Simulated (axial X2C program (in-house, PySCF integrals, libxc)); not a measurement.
RbAt: from the spin-free to the two-component result

All values were computed with an axial X2C code built on PySCF integrals. Spin-free means the one-electron spin-free X2C Hamiltonian; two-component (2c) means X2C with spin–orbit coupling and atomic mean-field two-electron Coulomb and Gaunt terms, so the difference of the two also holds small scalar two-electron terms. Basis: At dyall-cv3z [12s14p10d5f1g], Rb dyall-cv3z [12s13p8d4f1g] (cores contracted in-house); Gaussian nuclei, density fitting, unrestricted open shells. Masses: At 209.987 u, Rb 84.912 u.

Spin-free state: M_S = 0, Λ = 0 (closed shell); fragments At + Rb.

```tsv
level	Re (Å)	ωe (cm⁻¹)	De (eV)	μ (D)
PBE0	3.261	120.6	3.218	11.20
HF	3.368	113.1	2.423	12.56
MP2	3.258	123.1	3.257	n/a
CCSD	3.287	120.5	3.117	n/a
CCSD(T)	3.281	121.2	n/a	n/a
BHandHLYP	3.292	119.2	3.095	11.66
r2SCAN	3.280	119.3	3.295	11.45
BP86	3.273	117.7	3.198	10.96
```

Correlated methods: 26 electrons correlated (number of frozen shells: At 5 s, 4 p, 2 d, 1 f; Rb 3 s, 2 p, 1 d), 296 virtual spin orbitals or spinors in MP2, 138 natural virtuals in coupled cluster.

Dipoles are positive if Rb is the positive end.

Two-component determinant lowest at the distance of the search:

Ω = 0 (closed shell); fragments At + Rb.

```csv
level,Re (Å),ωe (cm⁻¹),De (eV),μ (D)
PBE0,3.281,116.6,2.463,10.91
HF,3.386,110.0,1.645,12.39
MP2,3.272,120.2,2.487,n/a
CCSD,3.304,117.1,2.352,n/a
CCSD(T),3.296,118.1,n/a,n/a
BHandHLYP,3.311,115.4,n/a,11.39
r2SCAN,3.296,116.1,2.681,11.22
BP86,3.296,113.1,2.442,10.60
```

**Question.** From the two tables, how do the constants change at the CCSD(T) level (2c against spin-free)?

**Answer.** At the CCSD(T) level Re goes up by 0.015 Å and ωe drops by 3.1 cm⁻¹.

The state is a single determinant with fixed occupations, the lowest that a limited PBE0 search found. Closed shells are restricted here (equal orbitals for both partners); the stretched side of such a curve lies too high. Dissociation energies refer to the lowest single-determinant-based atoms at the same level and basis. De is not given where an atomic determinant may have missed its ground term or J level, or where the truncated virtual space spoils (T). CCSD and (T) use frozen natural virtuals with an MP2 correction for the truncation; (T) itself is uncorrected, so its De runs slightly low. Without a current term, density functionals place determinants with orbital angular momentum somewhat too high.

Timing: 14 timed runs behind this (inputs of 2 atoms) needed 2.7 s to 3.8 min of wall time each (median 6.8 s), on 2 threads of Arm Neoverse V2. The hosts were shared with other jobs, which can slow a run.
